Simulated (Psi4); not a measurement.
HKO, charge -1, doublet, at a GFN2-xTB geometry of the parent state (such geometries of metal compounds can be far from the true shape) (a state made from the parent by changing its charge; the spin is typed, not shown lowest) (a gas-phase anion, which may not be bound at this level).

Here is a job for Psi4.
```
memory 2 GB

molecule mol {
-1 2
K    -0.515992   -0.253325   -0.435053
O     1.047786    0.444316    0.880931
H     1.421565    1.258641    1.218564
}

set {
  basis pcseg-1
  reference uks
}

energy('blyp')
print_variables()
```

**Question.** What does this run give for the <S^2>, total energy?

**Answer.** 
- <S^2> = 0.750
- total energy = -675.6747 Eh

A gas-phase anion may not be bound at this level; its values then depend on the basis.

These values belong to the state on which the SCF converged, which isn't shown to be the lowest.
